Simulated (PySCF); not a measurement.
Excited states of SMILES CSc1cc(C)c(S(=O)(=O)Cl)s1, C6H7ClO2S3

Computed, not measured: TDA CAM-B3LYP/def2-SVP excited states, vertical, gas phase in PySCF 2.14.0. Geometry: GFN2-xTB.

Input:
```
{"job": {"kind": "states", "xc": "CAM-B3LYP", "basis": "def2-SVP", "tda": true, "soc": true, "nstates": 6, "ntriplets": 5, "nquad": 4}, "charge": 0, "multiplicity": 1}
C      3.756001     0.488493     0.691399
S      3.060843    -0.574277    -0.602481
C      1.360263    -0.302371    -0.378565
C      0.365070    -0.898838    -1.112191
C     -0.928105    -0.491310    -0.727190
C     -2.206209    -0.987144    -1.300776
C     -0.866507     0.425940     0.284548
S     -2.174568     1.174641     1.144389
O     -3.233021     1.556916     0.267539
O     -1.649801     2.120571     2.073057
Cl    -2.893599    -0.387909     2.241909
S      0.723146     0.789793     0.819441
H      3.393528     0.160173     1.660914
H      4.834094     0.378110     0.634006
H      3.471028     1.519652     0.505153
H      0.563846    -1.604803    -1.896981
H     -2.977987    -0.226993    -1.212272
H     -2.073528    -1.259272    -2.344773
H     -2.534298    -1.872120    -0.754589
```
Coordinates are in Å.

Command: `OMP_NUM_THREADS=1 python excited_run.py task.json out`

What does the run print?

H and L stand for HOMO and LUMO.
```
coarse grid: 19528 points
cycle   1  E = -2036.4763957598  dE =  3.205e+00  |g| = 1.235e+00  |ddm| = 5.507e+00
cycle   2  E = -2036.0183769431  dE =  4.580e-01  |g| = 2.034e+00  |ddm| = 3.656e+00
cycle   3  E = -2036.7850196078  dE = -7.666e-01  |g| = 1.452e-01  |ddm| = 2.446e+00
cycle   4  E = -2036.7886150250  dE = -3.595e-03  |g| = 8.711e-02  |ddm| = 2.935e-01
cycle   5  E = -2036.7904240468  dE = -1.809e-03  |g| = 2.282e-02  |ddm| = 1.126e-01
cycle   6  E = -2036.7905541737  dE = -1.301e-04  |g| = 5.319e-03  |ddm| = 3.403e-02
cycle   7  E = -2036.7905625449  dE = -8.371e-06  |g| = 1.765e-03  |ddm| = 1.063e-02
final grid: 174256 points
cycle   8  E = -2037.0281591553  dE = -3.166e-05  |g| = 4.723e-03  |ddm| = 2.789e-02
cycle   9  E = -2037.0281566262  dE =  2.529e-06  |g| = 5.749e-03  |ddm| = 1.221e-02
cycle  10  E = -2037.0281649886  dE = -8.362e-06  |g| = 8.189e-04  |ddm| = 7.613e-03
cycle  11  E = -2037.0281651319  dE = -1.433e-07  |g| = 2.327e-04  |ddm| = 1.082e-03
cycle  12  E = -2037.0281651422  dE = -1.027e-08  |g| = 1.218e-04  |ddm| = 3.721e-04
cycle  13  E = -2037.0281651457  dE = -3.530e-09  |g| = 2.659e-05  |ddm| = 1.708e-04
cycle  14  E = -2037.0281651460  dE = -2.328e-10  |g| = 1.038e-05  |ddm| = 5.091e-05
converged SCF energy = -2037.0281651460

Singlet excitations
state   eV       nm        f     d(h-e)  d(exc)  Lambda  PR(NTO)  |dmu|/D   mu/D   main configurations
  1   4.6450   266.9   0.38763   1.719   3.677   0.657   1.122    4.957    9.761   H->L 0.92
  2   5.3132   233.4   0.02393   0.479   3.090   0.526   1.068    0.998    5.280   H->L+2 0.65, H->L+1 0.24
  3   5.6317   220.2   0.06712   0.486   3.133   0.618   1.389    1.731    6.587   H-1->L 0.81
  4   5.6830   218.2   0.04568   1.545   3.518   0.555   1.202    4.411    9.251   H->L+1 0.53, H->L+2 0.27
  5   6.0639   204.5   0.01304   0.615   3.133   0.557   1.601                     H->L+3 0.61
  6   6.0752   204.1   0.01373   0.800   2.918   0.525   1.096                     H-3->L 0.58, H-3->L+1 0.21, H-2->L 0.09

Triplet excitations (Tamm-Dancoff)
state   eV     d(h-e)  d(exc)  Lambda  PR(NTO)   main configurations
  1   3.1165   0.527   3.071   0.653   1.053   H->L 0.81, H->L+1 0.08
  2   4.2660   0.262   2.820   0.607   1.099   H-1->L 0.84, H-1->L+1 0.08
  3   4.8417   0.627   3.245   0.553   1.250   H->L+1 0.44, H->L+2 0.33
  4   5.0980   0.744   3.120   0.554   1.512   H->L+2 0.45, H->L+1 0.19, H-2->L 0.09
  5   5.3510   0.681   2.677   0.516   1.036   H-3->L 0.53, H-3->L+1 0.31
S1 - T1 = 1.5285 eV

Spin-orbit couplings |<S|Hso|T>| (cm-1)
             T1       T2       T3       T4       T5
S0       13.070   11.643   84.256  131.108  197.900
S1        6.860    0.703   24.332   19.285   46.125
S2       25.093    6.465   12.323   30.298   11.806
S3        3.116    4.781    8.023    9.139    3.496
S4       40.500    2.482   32.814   16.727   54.657
S5       33.285    5.904   26.875   10.705   53.465
S6       26.786    8.975   43.289   63.571   11.781
T1 sublevels (cm-1): 0.000 0.062 0.071   radiative rates (1/s): 28 16.5 91.3
```

It took 70 s wall time on 1 thread of an Arm Neoverse V2, shared host, peak memory 1.1 GiB.
